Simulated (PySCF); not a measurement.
Vertical excitation energies

Species: Ti(NMeEt)2Cl2, C6H16Cl2N2Ti (singlet state).
Structure used (PBE0-D3(BJ)/def2-SVP), in Å, numbered top down from 1:
```xyz
27
C6H16Cl2N2Ti angstrom
Ti    -0.6808   -0.1354   -0.4109
N     -0.6030    0.1527    1.4014
C     -0.0179   -0.9622    2.1087
C     -1.2809    1.1688    2.1921
C     -2.6258    0.7071    2.7337
H      0.8080   -0.6308    2.7655
H     -0.7583   -1.5055    2.7226
H      0.3966   -1.6970    1.3957
H     -0.6165    1.4790    3.0205
H     -1.4226    2.0520    1.5507
H     -3.1054    1.5139    3.3086
H     -3.2948    0.4219    1.9085
H     -2.5252   -0.1586    3.4061
N      0.9851   -0.3730   -1.1537
C      2.3154   -0.4004   -0.6281
C      0.8470   -0.6212   -2.5790
C      1.3492    0.5169   -3.4540
H      2.8241   -1.3526   -0.8702
H      2.9369    0.4194   -1.0317
H      2.2909   -0.2826    0.4644
H      1.3519   -1.5726   -2.8383
H     -0.2218   -0.8065   -2.8002
H      1.2216    0.2675   -4.5183
H      0.7841    1.4365   -3.2430
H      2.4190    0.7160   -3.2889
Cl    -1.6681    1.6040   -1.3846
Cl    -1.8612   -2.0030   -0.7570
```

Computed with PySCF, TDDFT wB97X-D/def2-SVPD, vertical, gas phase, core orbitals frozen in the response. Note that the optimisation stopped short of convergence; the values belong to its last geometry.

```tsv
state	λ (nm)	E (eV)	f	main configurations (H = HOMO, L = LUMO)
S1	353.4	3.51	0.0040	H→L (95%)
S2	348.3	3.56	0.0010	H-1→L (90%)
S3	305.9	4.05	0.0085	H→L+1 (90%)
S4	290.3	4.27	0.041	H-1→L+1 (80%)
S5	262.5	4.72	0.0001	H-1→L+2 (76%), H→L+3 (18%)
S6	259.4	4.78	0.0015	H→L+3 (69%), H-1→L+2 (19%)
S7	248.3	4.99	0.173	H→L+2 (74%), H-1→L+3 (10%)
S8	241.7	5.13	0.018	H-1→L+3 (39%), H-1→L+4 (24%), H→L+4 (16%)
S9	240.0	5.17	0.0046	H→L+4 (76%), H-1→L+3 (9%)
S10	233.6	5.31	0.012	H-2→L (53%), H-3→L (37%)
S11	229.2	5.41	0.016	H-3→L (55%), H-2→L (32%)
S12	226.7	5.47	0.065	H-1→L+4 (60%), H-1→L+3 (20%)
S13	222.3	5.58	0.0042	H-4→L (68%), H-5→L (23%)
S14	217.3	5.71	0.0076	H-5→L (48%), H-2→L+1 (24%), H-4→L (12%)
S15	216.7	5.72	0.0089	H-2→L+1 (45%), H-3→L+1 (28%), H-5→L (12%)
```

Triplets, Tamm–Dancoff:

```tsv
state	E (eV)	λ (nm)	main configurations (H = HOMO, L = LUMO)
T1	3.22	385.4	H→L (65%), H→L+2 (16%), H→L+1 (11%)
T2	3.30	375.6	H-1→L (73%), H-1→L+1 (14%)
T3	3.51	353.5	H-1→L+1 (37%), H→L (18%), H→L+1 (16%)
T4	3.57	347.2	H-1→L+1 (31%), H→L+1 (28%), H→L+2 (16%)
```

The lowest singlet comes at 353 nm (339 kJ/mol) in the ultraviolet; it is very weak; its leading configuration is HOMO→LUMO (95%). The most intense listed level is S7 at 4.99 eV (248 nm, f = 0.173), 1.48 eV above S1. For S1 the Löwdin share of titanium is 10% in HOMO and 78% in LUMO (ligand-to-metal charge transfer by this measure); for S7 the Löwdin share of titanium is 10% in HOMO and 66% in LUMO+2. Weighted by f, the mean energy of these states is 5.03 eV. The oscillator strengths of these states sum to 0.365; summed over the whole spectrum of an exact calculation they would give the number of electrons, 122 (Thomas–Reiche–Kuhn). The listed states span 2.21 eV, and the widest gap between neighbours is 0.49 eV (S2 to S3). No computed singlet lies in the visible range (380 to 750 nm); the lowest, at 353 nm, stands 0.25 eV above its violet end (3.26 eV); a Tamm–Dancoff triplet lies at 385 nm, without intensity as long as spin–orbit coupling is left out. The window holds the lowest 15 singlets.

The run took 2.0 min wall, 4.5 min CPU (grids of density and orbitals included) on 2 threads of an AMD EPYC 9R45 (shared host), and the process peaked at 3.3 GiB of memory.
